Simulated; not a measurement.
`BS/C=C/BC` + ethanol → `CBOCC` + `BSC=C`  (ligand exchange at a B–C bond)

Calculated with an electronic-structure code (gas phase, PBE0-D4/def2-TZVP geometries, no zero-point term in ΔE). CBS: MP2 limit from def2 TZ/QZ plus the TZ coupled-cluster correction, frozen cores. Functionals use def2-TZVPP. B3LYP here is the variant with VWN-RPA as its local correlation; programs differ in this. Each species was taken in one conformer, which may not be the lowest.

```json
{"level": "PBE0-D4", "ΔE (kJ/mol)": "-116.9"}
{"level": "B3LYP-D4", "ΔE (kJ/mol)": "-123.1"}
{"level": "B3LYP", "ΔE (kJ/mol)": "-125.5"}
{"level": "MP2/def2-TZVPP", "ΔE (kJ/mol)": "-120.9"}
{"level": "CCSD/def2-TZVPP", "ΔE (kJ/mol)": "-125.0"}
{"level": "CCSD(T)/def2-TZVPP", "ΔE (kJ/mol)": "-123.9"}
{"level": "HF/def2-QZVPP", "ΔE (kJ/mol)": "-128.9"}
{"level": "CCSD/CBS(def2)", "ΔE (kJ/mol)": "-123.3"}
```

(1) What does CCSD(T)/CBS give? (An estimate is asked.)

Largest T1 diagnostic among the species: 0.014.

Answers

(1) Computed: -122.2 kJ/mol. The listed levels differ from it by 5.3, -0.9, -3.3, 1.3, -2.8, -1.7, -6.7, -1.1 kJ/mol.

In def2-TZVPP, CCSD(T) changes the Hartree–Fock value by +4.6 kJ/mol (the triples alone add +1.1 kJ/mol) and MP2 changes it by +7.6 kJ/mol.

CCSD(T)/CBS has its own doubt, a few kJ/mol and more with outer-core shells, so smaller differences from it don't rank the levels.

Wall times of runs on species here (9 to 14 atoms): PBE0-D4/def2-TZVPP single point (4 runs), 2.2 to 4.7 s each; MP2/def2-QZVPP single point (4 runs), 15 to 46 s each; PBE0-D4/def2-TZVP relaxation (4 runs), 14 to 39 s each; CCSD(T)/def2-TZVPP single point (4 runs), 30 s to 11 min each. They ran on 2 to 4 threads of AMD EPYC 7B13 (where recorded). Some hosts were shared with other jobs. The program was a development build.
